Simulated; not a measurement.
Consider the formal exchange of groups at a C–Si bond: `C=C[SiH2][GeH3]` + `O=CO` → `C=CC(=O)O` + `[SiH3][GeH3]`.

Gas-phase electronic energies from the program, PBE0-D4/def2-TZVP geometries. CCSD(T)/CBS adds triple-zeta CCSD(T) − MP2 to the extrapolated MP2 energy (def2 sets, frozen cores). This one scheme is used for every species. DFT in def2-TZVPP. B3LYP here is the variant with VWN-RPA as its local correlation; programs differ in this. For Ge outer-core shells are correlated without core-valence functions, which leaves a few kJ/mol of doubt a bond. Scalar relativity is left out up to krypton. One conformer a species, not always the lowest.

`C=C[SiH2][GeH3]`:

```xyz
12

C     1.562   -0.314    1.741
C     0.311   -0.413    1.301
Si   -0.463    0.813    0.135
Ge   -0.936   -0.210   -1.963
H     2.001   -1.053    2.406
H     2.205    0.514    1.455
H    -0.282   -1.268    1.623
H     0.478    1.949   -0.062
H    -1.740    1.336    0.695
H    -1.855   -1.431   -1.775
H    -1.641    0.770   -2.918
H     0.360   -0.692   -2.638
```

`O=CO`:

Z-matrix (Å, degrees):
```
C
O 1 1.194
O 1 1.335 2 125.1
H 1 1.099 2 125.1 3 -180.0
H 3 0.969 1 107.3 2 0.0
```

`C=CC(=O)O`:

Z-matrix (Å, degrees):
```
C
C 1 1.327
H 1 1.084 2 121.1
H 1 1.083 2 121.2 3 -180.0
C 2 1.474 1 124.1 3 180.0
H 2 1.083 1 122.2 3 -0.0
O 5 1.345 2 113.8 1 0.0
O 5 1.204 2 123.7 1 -180.0
H 7 0.967 5 106.1 2 -180.0
```

`[SiH3][GeH3]`:

Z-matrix (Å, degrees):
```
Si
Ge 1 2.378
H 1 1.487 2 110.1
H 1 1.487 2 110.1 3 -120.0
H 1 1.487 2 110.1 3 120.0
H 2 1.538 1 110.6 3 179.7
H 2 1.538 1 110.6 3 -60.3
H 2 1.538 1 110.6 3 59.7
```

Question: Is it downhill or uphill in electronic energy at CCSD(T)/CBS, and by how much? (An estimate is asked.)

Answer: The calculation gave: Nearly level: ΔE = +2.0 kJ/mol.

Question: What do these levels give: ωB97X-V, ωB97M-V, PBE, r2SCAN, PBE0, B3LYP, HF/def2-TZVPP, MP2/def2-TZVPP, CCSD/def2-TZVPP, HF/def2-QZVPP, MP2/def2-QZVPP, SCS-MP2/def2-QZVPP? (An estimate is asked.)

Answer: Computed: ωB97X-V -2.2, ωB97M-V 0.3, PBE -0.9, r2SCAN -3.7, PBE0 -2.5, B3LYP -2.5, HF/def2-TZVPP -6.1, MP2/def2-TZVPP 4.7, CCSD/def2-TZVPP 0.8, HF/def2-QZVPP -6.2, MP2/def2-QZVPP 5.1, SCS-MP2/def2-QZVPP 3.8 kJ/mol.

Largest T1 diagnostic among the species: 0.016.

In def2-TZVPP, CCSD(T) changes the Hartree–Fock value by +7.3 kJ/mol (the triples alone add +0.4 kJ/mol) and MP2 changes it by +10.8 kJ/mol.

Wall-clock times of runs on species here (5 to 12 atoms): PBE0-D4/def2-TZVPP single point (4 runs), 0.65 to 3.7 s each on 2 to 4 threads; wB97X-V/def2-TZVPP single point (4 runs), 1.6 to 9.5 s each on 2 to 4 threads; wB97M-V/def2-TZVPP single point (4 runs), 2.1 to 14 s each on 2 to 4 threads; PBE0-D4/def2-TZVP relaxation (4 runs), 3.3 to 35 s each on 2 to 4 threads; CCSD(T)/def2-TZVPP single point (4 runs), 10 s to 3.5 min each on 2 to 4 threads; CCSD(T)/def2-QZVPP single point, 8 min on 2 threads. They ran on various AMD EPYC and Arm Neoverse processors (where recorded). Some hosts were shared with other jobs. The program was a development build.
